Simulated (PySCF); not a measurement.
Energy profile

The step: BHF₂ ([F][BH][F]) + CH₄O ([CH3][OH]) → CH₃BF₂O ([CH3][O][B]([F])[F]) + H₂; bonds formed: H2–H5; dative contacts that become bonds: B1–O6; bonds broken: B1–H2, H5–O6 (atoms numbered as in the saddle structure below).

```xyz
10
angstrom
B -0.7108 0.0516 -0.9882
H 0.3568 -0.1643 -1.8649
F -1.5396 0.9380 -1.5483
F -1.2122 -1.1418 -0.6260
H 0.7266 0.2635 -0.9860
O 0.2085 0.6871 0.0553
C 0.4892 -0.0292 1.2566
H -0.3894 -0.0067 1.9009
H 1.3197 0.4713 1.7519
H 0.7512 -1.0695 1.0488
```

Electronic energies by CCSD(T) at an estimated basis limit (MP2 extrapolated from triple and quadruple zeta, plus CCSD(T) − MP2 in triple zeta), on PBE0-D4/def2-TZVP structures; CH$_{5}$BF$_{2}$O, singlet; no counterpoise correction. Program: PySCF 2.14 with density fitting (its default auxiliary sets; JK sets also for MP2 and CCSD(T)). Basis: def2-TZVPP and def2-QZVPP. Cores are frozen in the correlated methods. Extrapolation: Hartree–Fock as exp(−7.88 √X), correlation as X^−2.97.

(1) Give the profile in eV, counted from the separated reactants. (To be estimated.)

No T1 diagnostic of these runs exceeds 0.014. The end structure is not quite a true minimum (one mode of 27i cm⁻¹).

## Answers

(1) By the calculation:
```tsv
point	eV
separated: BHF$_{2}$ (linked as [F][BH][F]; B1, H2, F3, F4; singlet) + CH$_{4}$O (linked as [CH3][OH]; H5, O6, C7, H8, H9, H10; singlet)	0.000
start structure	-0.461
saddle	0.885
end structure	-1.161
separated: CH$_{3}$BF$_{2}$O (linked as [CH3][O][B]([F])[F]; B1, F3, F4, O6, C7, H8, H9, H10; singlet) + H$_{2}$ (H2, H5; singlet)	-1.125
```

The step is the kind of ligand exchange by which a precursor binds to a hydroxyl group, or is hydrolysed, in atomic layer deposition of oxides.

For scale, one of the runs: CCSD(T)/def2-TZVPP, 225 basis functions, launched by `OMP_NUM_THREADS=4 python run.py`. The run took 25 min on 4 CPU threads of an AMD EPYC (shared host), with 4.8 GiB of host memory at its peak.
